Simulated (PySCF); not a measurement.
## Np⁶⁴⁺: ionisation energy

Np⁶⁴⁺ [Ar] 3d10 4s1 [4s1/2^1, M_J = 1/2] → Np⁶⁵⁺ [Ar] 3d10, as a difference of total energies. All numbers are calculated (PySCF 2.14, the two-component X2C-1e Hamiltonian, in an uncontracted even-tempered set (15 s from 12 bohr⁻², ratio 2.8; 13 p from 16 bohr⁻², ratio 2.8; 8 d from 28 bohr⁻², ratio 2.8; 4 f from 60 bohr⁻², ratio 3)). Correlated levels: [Ne] frozen; the 70 highest virtual spinors dropped. "Screened" scales the spin-orbit matrix elements by Boettger's factors to mimic the two-electron term; Breit and QED terms are absent.

```
                    method  ionisation energy (eV)
           GHF (spin-free)                  4718.5
          GMP2 (spin-free)                  4719.9
 GHF (screened spin-orbit)                  4717.1
GMP2 (screened spin-orbit)                  4718.5
```

Breit and QED terms and the two-electron picture change are absent.

For comparison: 4744 ± 24 eV (theoretical estimate listed by NIST; NIST Atomic Spectra Database, ionization energies).
